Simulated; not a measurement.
Ionisation ladder of seaborgium, from Sg to Sg12+. Each ion is in the ground configuration listed by NIST, and IE = E(next ion) - E(this ion). Method: Dirac Kohn-Sham, PBE, spin-unpolarised, spherical densities, finite nucleus; open shells fill j = l - 1/2 first; Fermi nuclear charge, rms radius 5.97 fm (estimated from 0.836 A^(1/3) + 0.57 fm); computed with a radial shooting solver on a logarithmic mesh with Libxc functionals.

| species | configuration | E (hartree) | IE, Delta-SCF (eV) | -e(HOMO) (eV) | HOMO | IE, NIST (eV) | kind | error (eV) |
|---|---|---|---|---|---|---|---|---|
| Sg | [Rn] 5f14 6d4 7s2 | -40745.6967 | 8.059 | 3.995 | 6d3/2 | 7.8 | semi-emp. | +0.259 |
| Sg+ | [Rn] 5f14 6d3 7s2 | -40745.4005 | 17.651 | 12.394 | 6d3/2 | 17.1 | semi-emp. | +0.551 |
| Sg2+ | [Rn] 5f14 6d3 7s1 | -40744.7519 | 25.432 | 20.749 | 6d3/2 | 25.8 | semi-emp. | -0.368 |
| Sg3+ | [Rn] 5f14 6d3 | -40743.8173 | 35.337 | 29.757 | 6d3/2 | 35.5 | semi-emp. | -0.163 |
| Sg4+ | [Rn] 5f14 6d2 | -40742.5186 | 47.034 | 41.058 | 6d3/2 | 47.2 | semi-emp. | -0.166 |
| Sg5+ | [Rn] 5f14 6d1 | -40740.7901 | 59.437 | 53.128 | 6d3/2 | 59.3 | semi-emp. | +0.137 |
| Sg6+ | [Rn] 5f14 | -40738.6059 | 107.33 | 96.574 | 5f7/2 | 109 | theory | -1.7 |
| Sg7+ | [Rn] 5f13 | -40734.6615 | 129.49 | 118.25 | 5f7/2 | 122 | theory | +7.5 |
| Sg8+ | [Rn] 5f12 | -40729.9027 | 152.57 | 137.54 | 6p3/2 | 152 | theory | +0.6 |
| Sg9+ | [Rn] 5f11 | -40724.2958 | 176.50 | 156.56 | 6p3/2 | 170 | theory | +6.5 |
| Sg10+ | [Rn] 5f10 | -40717.8095 | 201.24 | 176.16 | 6p3/2 | 200 | theory | +1.2 |
| Sg11+ | [Rn] 5f9 | -40710.4142 | 226.73 | 196.33 | 6p3/2 | 224 | theory | +2.7 |
| Sg12+ | [Rn] 5f8 | -40702.0819 | 252.96 | 217.03 | 6p3/2 | 251 | theory | +2.0 |

Reference values: NIST Atomic Spectra Database (exp. = measured, semi-emp. = semi-empirical, theory = theoretical value adopted there). The ionisation energy per charge of the ion left behind rises most, in proportion, at Sg6+ ([Rn] 5f14), from 9.906 to 15.333 eV. Against the entries that are not theoretical the mean signed error is +0.8 % and the largest +3.3 %. Spin polarisation and multiplet splitting are left out, so open shells lie too high by an amount that depends on their filling.

Beside tabulated values, note that spin-unpolarised runs miss the spin-polarisation part of the exchange energy of open shells.

Timing: 14 timed runs behind this took 0.24 to 5.7 s of wall time each (median 0.27 s), on one thread (processor not recorded).
